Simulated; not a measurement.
C$_{4}$H$_{14}$Al$_{2}$, singlet, geometry from GFN2-xTB (such geometries of metal compounds can be far from the true shape). Base run: B3LYP/6-311G** in the program.

Input for the program:
Input:
```yaml
crystal:
  periodic: [false, false, false]
  atoms:
    - {symbol: Al, position_ang: [1.36068379, -0.00874425, 0.08239344]}
    - {symbol: Al, position_ang: [-1.36167762, 0.00791567, -0.08425422]}
    - {symbol: H, position_ang: [0.00661748, 1.18780302, -0.00765991]}
    - {symbol: C, position_ang: [2.19472768, -0.02086470, 1.88365853]}
    - {symbol: H, position_ang: [1.90189814, -0.90029766, 2.46978552]}
    - {symbol: H, position_ang: [1.91019012, 0.85382829, 2.48063812]}
    - {symbol: H, position_ang: [3.28987636, -0.02567624, 1.83810465]}
    - {symbol: C, position_ang: [2.12419662, -0.00330748, -1.74790725]}
    - {symbol: H, position_ang: [2.73829243, -0.87229556, -2.00601736]}
    - {symbol: H, position_ang: [2.71856573, 0.88111670, -2.00052324]}
    - {symbol: H, position_ang: [1.26849300, -0.01021766, -2.43879073]}
    - {symbol: H, position_ang: [-0.00718686, -1.18830093, 0.00122638]}
    - {symbol: C, position_ang: [-2.11584703, 0.03358452, 1.74970375]}
    - {symbol: H, position_ang: [-2.73232241, -0.83057098, 2.01819569]}
    - {symbol: H, position_ang: [-2.70440477, 0.92264563, 1.99943210]}
    - {symbol: H, position_ang: [-1.25575621, 0.02762513, 2.43519371]}
    - {symbol: C, position_ang: [-2.20209636, -0.00871587, -1.88245068]}
    - {symbol: H, position_ang: [-1.93195572, -0.90282293, -2.45716230]}
    - {symbol: H, position_ang: [-1.89838133, 0.85062038, -2.49214396]}
    - {symbol: H, position_ang: [-3.29689191, 0.01313537, -1.83411484]}
basis:
  gaussian:
    orbitals: 6-311G__.json
hamiltonian:
  xc: b3lyp
```
The basis file holds 6-311G** in the JSON format of the Basis Set Exchange.

Each row names what was changed in the base input (with any setting that the change needs).

| change | ΔE vs base (µEh) |
|---|---|
| base | 0.0 |
| lower_state_search = full | 0.0 |
| forces = on | 0.0 |
| point_charge = charge:0.5 position_ang:-1.0188, 0.9877, -6.6225 | -1207 |
| final_grid = 14, 28, 59 | 0.5 |
| lower_state_search = light | 0.0 |
| point_charge = charge:-1.0 position_ang:-2.967, -3.7578, -4.79 | -2767 |
| final_grid = 4, 8, 17 | … |
| final_grid = 6, 12, 29 | -8.9 |
| nuclear_model = gaussian | … |
| final_grid = 10, 20, 41 | 0.3 |

Complete the blanks.


- final_grid = 4, 8, 17, ΔE vs base (µEh): 99.7
- nuclear_model = gaussian, ΔE vs base (µEh): 263
